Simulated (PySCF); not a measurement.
H$_{3}$BN, doublet, geometry from GFN2-xTB. Base run: TPSS/def2-SVP in PySCF.

Input for PySCF:
```python
from pyscf import gto, scf, dft

mol = gto.M(
    atom='''
B     0.77176572   -0.38326126   -0.00712341
N    -0.50098332    0.12964714    0.00508320
H     1.71461686    0.31236266   -0.02031081
H    -0.72292847    1.12140556    0.00373476
H    -1.34363377   -0.42499191    0.01661071
''',
    basis='def2-svp',
    spin=1,
    verbose=4,
)

mf = dft.UKS(mol)
mf.xc = 'tpss'
mf.kernel()
mf.analyze()
```

The base run was repeated with changes; each row names its change, and settings that it needs were set with it.

```tsv
change	ΔE vs base (kcal/mol)	<S^2>	SCF cycles	outcome
base	0.000	0.754	10	converged
charge = 2; multiplicity = 2	638.4	0.753	10	converged
charge = 1; multiplicity = 3; reference = restricted open-shell	-	-	50	not converged
charge = 0; multiplicity = 4	[?]	[?]	10	converged
charge = 0; multiplicity = 6	[?]	[?]	11	converged
charge = -1; multiplicity = 1	33.37	0.000	10	converged
charge = 2; multiplicity = 2; reference = restricted open-shell	639.5	0.750	25	converged
charge = 1; multiplicity = 1	189.1	0.000	9	converged
charge = 1; multiplicity = 3	264.2	2.003	10	converged
reference = restricted open-shell	0.507	0.750	9	converged
```

**Question.** Fill in the missing entries.

**Answer.** 
- charge = 0; multiplicity = 4, ΔE vs base (kcal/mol): 144.7
- charge = 0; multiplicity = 4, <S^2>: 3.756
- charge = 0; multiplicity = 6, ΔE vs base (kcal/mol): 353.3
- charge = 0; multiplicity = 6, <S^2>: 8.753

Open shells are given as the SCF converged; they aren't shown to be the lowest states, and a large step between rows can be another state.

All states are at the same geometry, so the differences are vertical. Another spin state of an ion may lie lower. Anions depend strongly on diffuse functions, and one that lies above the neutral species isn't bound at this level. A row whose <S^2> is well above S(S+1) is a mixture of spin states.
